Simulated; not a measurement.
Reactions of GaH3Se (`[GaH2][SeH]`).

Gas-phase electronic energies from the program, PBE0-D4/def2-TZVP geometries. CCSD(T)/CBS adds triple-zeta CCSD(T) − MP2 to the extrapolated MP2 energy (def2 sets, frozen cores). This one scheme is used for every species. DFT in def2-TZVPP. Elements past krypton have def2 core potentials. For Ga, Sb, Se outer-core shells are correlated without core-valence functions, which leaves a few kJ/mol of doubt a bond. Scalar relativity is left out up to krypton. One conformer a species, not always the lowest. Close contacts that the SMILES don't draw, and that count in the energies: Ga···O 2.10 Å in `[CH3][Al]([OH])[Se][GaH2]`.

```tsv
reaction	B2PLYP (kJ/mol)	ωB97M-V (kJ/mol)	HF/CBS(def2) (kJ/mol)	ωB97X-V (kJ/mol)
`[GaH2][SeH]` + `[CH3][Al]([OH])[SiH2]O` → `[CH3][Al]([OH])[Se][GaH2]` + `O[SiH3]`	-167	-176	-175	-168
`[GaH2][SeH]` + `CCC(=O)OC` → `C[O][GaH][SeH]` + `CCC=O`	-10	1	-5	1
`[GaH2][SeH]` + H₂Se → `[SeH][SeH]` + `[GaH3]`	120	117	118	117
`[GaH2][SeH]` + `[CH3][AlH][CH]=N` → `[CH3][AlH][C](=N)[SeH]` + `[GaH3]`	123	124	145	123
`[GaH2][SeH]` + `N=CO` → `O/C=[N]/[GaH2]` + H₂Se	77	81	84	78
`[GaH2][SeH]` + `C=C[SiH3]` → `C=C([SiH3])[SeH]` + `[GaH3]`	156	152	169	151
`[GaH2][SeH]` + `[CH3][SbH][OH]` → `[CH3][Sb]([OH])[GaH2]` + H₂Se	71	69	83	71
```

(1) Give the CCSD(T)/CBS values in the same order. (Estimate.)

Largest T1 diagnostic: 0.016, for `O/C=[N]/[GaH2]`.

Answers

(1) The calculation gave: -175, -11, 125, 126, 81, 155, 69 kJ/mol.

Wall times of runs on species here (3 to 14 atoms): PBE0-D4/def2-TZVPP single point (18 runs), 0.56 to 7 s each on 2 to 4 threads, plus one NVIDIA H100 GPU for one of the runs; PBE0-D4/def2-TZVP vibrational analysis (15 runs), 4.5 s to 3.2 min each on 2 to 4 threads, plus one NVIDIA H100 GPU for 2 of the runs. They ran on various AMD EPYC, Arm Neoverse and Intel Xeon processors (where recorded). Some hosts and some GPUs were shared, and the program was a development build.
